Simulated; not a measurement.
Reactions of CH4ClFSSi, SMILES `C[Si](F)(S)Cl`.

Isolated molecules relaxed with PBE0-D4/def2-TZVP; ΔE leaves out vibrations. CCSD(T)/CBS is the MP2 limit (def2-TZVPP, def2-QZVPP) plus CCSD(T) − MP2 in def2-TZVPP, frozen cores. This one scheme is used for every species. Functionals use def2-TZVPP. Elements past krypton have def2 core potentials. For Au, Ga, Se outer-core shells are correlated without core-valence functions, which leaves a few kJ/mol of doubt a bond. Scalar relativity is left out up to krypton. Each species was taken in one conformer, which may not be the lowest. Close contacts that the SMILES don't draw, and that count in the energies: S···B 2.15 Å in `CBCS`.

```
                                                                           reaction  ωB97M-V (kJ/mol)  ωB97X-V (kJ/mol)  HF/CBS(def2) (kJ/mol)  B2PLYP (kJ/mol)
               `C[Si](F)(S)Cl` + `[GaH2][SeH]` → `C[Si](F)(Cl)[SeH]` + `[SH][GaH2]`                13                13                     16               13
   `C[Si](F)(S)Cl` + `[CH3][Al]([OH])[SH]` → `C[SiH](S)Cl` + `[OH][Al]([SH])[CH2]F`               273               267                    272              273
`C[Si](F)(S)Cl` + `N[SiH]([SiH3])[SiH3]` → `C[Si](N)(S)Cl` + `F[SiH]([SiH3])[SiH3]`                 0                 0                     -3                0
                      `C[Si](F)(S)Cl` + `C=CCC(C)C` → `C=C[Si](C)(F)Cl` + `CC(C)CS`                69                69                     67               68
                                `C[Si](F)(S)Cl` + `BCBC` → `B[Si](C)(F)Cl` + `CBCS`               148               144                    166              146
                            `C[Si](F)(S)Cl` + `C=CCCF` → `F[Si](F)(S)Cl` + `C=CCCC`              -161              -159                   -172             -166
                      `C[Si](F)(S)Cl` + `CC1(F)CO1` → `C[Si](C)(F)S` + `FC1(Cl)CO1`               147               146                    162              148
                      `C[Si](F)(S)Cl` + `BO[SiH2]B` → `BO[Si](C)(F)S` + `B[SiH2]Cl`               -12               -12                    -18              -12
                         `C[Si](F)(S)Cl` + `[SH][Au]` → `C[Si](F)(S)S` + `[Cl][Au]`                53                50                     37               65
                                     `C[Si](F)(S)Cl` + HCl → `F[Si](S)(Cl)Cl` + CH₄               -87               -87                    -91              -89
```

Question: Give the CCSD(T)/CBS values in the same order. (An estimate is asked.)

Answer: The calculation gave: 11, 278, 0, 69, 144, -170, 150, -13, 64, -86 kJ/mol.

Largest T1 diagnostic: 0.025, for `[SH][Au]`, so its coupled-cluster energy is less sure.

Wall times of runs on species here (2 to 18 atoms): PBE0-D4/def2-TZVPP single point (31 runs), 0.2 to 17 s each on 2 to 4 threads, plus one NVIDIA H100 GPU for 4 of the runs; wB97X-V/def2-TZVPP single point (31 runs), 0.6 to 27 s each on 2 to 4 threads, plus one NVIDIA H100 GPU for 4 of the runs; B97M-V/def2-TZVPP single point (24 runs), 0.7 to 46 s each on 2 to 4 threads; MP2/def2-QZVPP single point (26 runs), 3.5 to 46 s each on 2 to 4 threads, plus one NVIDIA H100 GPU for 5 of the runs; PBE0-D4/def2-TZVP relaxation (31 runs), 0.65 s to 2.1 min each on 2 to 4 threads, plus one NVIDIA H100 GPU for 5 of the runs; PBE0-D4/def2-TZVP vibrational analysis (22 runs), 1.5 s to 5.4 min each on 2 to 4 threads. They ran on various AMD EPYC, Arm Neoverse and Intel Xeon processors (where recorded). Some hosts and some GPUs were shared, so the times are rough. The program was a development build.
